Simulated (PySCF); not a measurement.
Static response to an electric field

Compound: ZrCpF3, C5H5F3Zr (singlet state).
Structure used (PBE0-D3(BJ)/def2-SVP), in Å, numbered top down from 1:
```
atom  x, y, z in Å
Zr1    0.0948   -0.0071   -1.4102
C2    -1.2556   -0.0956    0.7122
C3    -0.5174    1.1127    0.7661
C4     0.8557    0.7819    0.8580
C5     0.9667   -0.6319    0.8699
C6    -0.3374   -1.1735    0.7822
H7    -2.3389   -0.1829    0.6240
H8    -0.9323    2.1189    0.7159
H9     1.6859    1.4876    0.8950
H10    1.8967   -1.1983    0.9167
H11   -0.5928   -2.2324    0.7501
F12    1.9129   -0.0102   -2.0040
F13   -0.7285    1.5215   -2.2167
F14   -0.7293   -1.5344   -2.2160
```

Level: B3LYP/def2-SVPD (PySCF), static field, nuclei fixed, core orbitals frozen in the response. The polarisability tensor in these axes (au):

```
x   85.62  0.08  0.03
y    0.08 85.18  0.04
z    0.03  0.04 86.23
```

Q: Diagonalise the tensor; give its mean and Δα, where Δα² is half the sum of the squared differences of the eigenvalues.

A: Principal values 85.16, 85.64 and 86.24 au; mean 85.68 au = 12.70 Å³ = 14.13 × 10⁻⁴⁰ C²·m²/J; Δα = 0.93 au (1 % of the mean).

Q: What is the dipole moment, and where does it point?

A: (-0.25, 0.00, 3.32) D, 3.33 D in size, pointing from the negative to the positive side. Measured along this direction, the outermost atoms are F14, F13 and F12 at the negative end and C6, C2, C3, C5 and 6 more at the positive end.

Q: Molar refractivity from α?

A: Lorentz–Lorenz: R = (4π/3)N_A α = 2.5225 cm³/(mol·Å³) × 12.70 Å³ = 32.0 cm³/mol, in the limit of long wavelengths.

Q: Find the Langevin capture rate constant for NH4+ (18.034 u) meeting this molecule (211.939 u), k = 2.342 × 10⁻⁹ cm³/s × √(α in Å³ / reduced mass in u).

A: The reduced mass is 16.62 u, so k = 2.05 × 10⁻⁹ cm³/s. The formula leaves out the permanent dipole, which adds to the capture rate.

Q: Sum over states: ᾱ = Σ f/ω², ω in Eh. What share falls to these 10 lowest TDDFT singlets (eV, f)? 5.29, 0.0000; 5.39, 0.0105; 5.44, 0.0024; 5.46, 0.0040; 5.62, 0.0475; 5.63, 0.0474; 6.69, 0.0024; 6.74, 0.0037; 6.75, 0.0002; 6.99, 0.0492.

A: They add up to 3.50 au, 4.1 % of the 85.68 au; the largest single term is 1.12 au, from the state at 5.62 eV. Terms in order: 0.00, 0.27, 0.06, 0.10, 1.12, 1.11, 0.04, 0.06, 0.00, 0.75 au. Higher excitations give the rest. The strengths listed sum to 0.167.

Q: What would n − 1 = 2πNα be for an ideal gas of these molecules at 500 K and 1 atm, electronic part alone?

A: N = p/kT = 1.4678 × 10¹⁹ cm⁻³, so n − 1 = 2π × N × 12.70 × 10⁻²⁴ cm³ = 1171 × 10⁻⁶ at long wavelengths.

Geometry: PBE0-D3(BJ)/def2-SVP; no solvent, vibrations or thermal averaging. Atoms past krypton carry effective core potentials; spin–orbit coupling is left out.

Cost: the TDDFT B3LYP/def2-SVPD run behind this (14 atoms in its input) took 6.6 min of wall time on one thread of Arm Neoverse V1, with a peak memory of 1.2 GiB. The host was shared with other jobs, which can slow a run.
